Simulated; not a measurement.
The same ligand exchange along the group F, Cl, Br.

Isolated molecules relaxed with PBE0-D4/def2-TZVP; ΔE leaves out vibrations. CBS: MP2 limit from def2 TZ/QZ plus the TZ coupled-cluster correction, frozen cores. This one scheme is used for every species. DFT in def2-TZVPP. Elements past krypton have def2 core potentials. For Br, Sn outer-core shells are correlated without core-valence functions, which leaves a few kJ/mol of doubt a bond. Scalar relativity is left out up to krypton. Each species was taken in one conformer, which may not be the lowest.

| reaction | B97M-V (kJ/mol) | HF/CBS(def2) (kJ/mol) |
| --- | --- | --- |
| `[NH2][Sn][F]` + CH₃SH → `C[S][Sn][NH2]` + H–F | 30 | 40 |
| `[NH2][Sn][Cl]` + CH₃SH → `C[S][Sn][NH2]` + HCl | 53 | 70 |
| `[NH2][Sn][Br]` + CH₃SH → `C[S][Sn][NH2]` + HBr | 62 | 84 |

Give the CCSD(T)/CBS values in the same order. (An estimate is asked.)

Computed: 12, 45, 60 kJ/mol.

Largest T1 diagnostic: 0.017, for `[NH2][Sn][F]`.

Wall-clock times of runs on species here: PBE0-D4/def2-TZVP vibrational analysis (8 runs), 1.2 s to 1.8 min each. They ran on 2 to 4 threads of various AMD EPYC, Arm Neoverse and Intel Xeon processors (where recorded). Some shared hosts; development build.
